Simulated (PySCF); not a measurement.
A survey of ¹⁵N NMR shifts

PySCF 2.14.0 with density-fitted response routines calculation with GFN2-xTB structure and GIAO PBE0/pcSseg-1 shieldings; isolated molecule, no relativistic terms, one averaged value for each set of equivalent atoms, single conformer.

Shieldings were converted by a linear fit to measured shifts: ¹⁵N: δ = -148.07 − 0.921σ (rms 6.3 ppm, 71 shifts vs CH3NO2, solution or neat liquid). A few per cent of atoms miss by over 2 rms, more outside the fitted compound classes.

**Question.** Give the ¹⁵N shifts of `CC=C1CC(C#N)C1`, `C=N[C@@H]1C[SiH2][C@@H]1C`, `C1C[C@@H](N2CC2)[SiH2]1`, `CC#CCN(C)[SiH3]`.

**Answer.** 
```
                 compound                 environment  δ (ppm)
           CC=C1CC(C#N)C1            nitrile nitrogen   -118.4
C=N[C@@H]1C[SiH2][C@@H]1C              imine nitrogen     -7.6
  C1C[C@@H](N2CC2)[SiH2]1              amine nitrogen   -360.7
          CC#CCN(C)[SiH3]  nitrogen bonded to 2 C, Si   -373.6
```

**Question.** Order these by ¹⁵N shift, lowest first.
A. CC=C=C[C@H](C)C#N
B. F[SiH2][SiH2]N(C[SiH3])C1CC1
C. C=N[C@]12C[C@@H]3[C@H](C1)[C@@H]32
D. C/N=C/C1C[SiH2]C1
E. CC1(C)C=C[SiH2]N1

**Answer.** B (-380.4 ppm, nitrogen bonded to 2 C, Si), E (-349.6 ppm, nitrogen bonded to C, Si, H, in a 5-membered ring), A (-119.2 ppm, nitrile nitrogen), D (-67.9 ppm, imine nitrogen), C (-9.7 ppm, imine nitrogen).

Timing: 9 timed runs behind this (PBE0/pcSseg-1 NMR shielding; inputs of 17 to 23 atoms) took 33 s to 2.1 min of wall time each (median 58 s), on one thread of Arm Neoverse N1 or Intel Xeon at 2.5 GHz (where recorded). Some hosts were shared, so the times are rough.
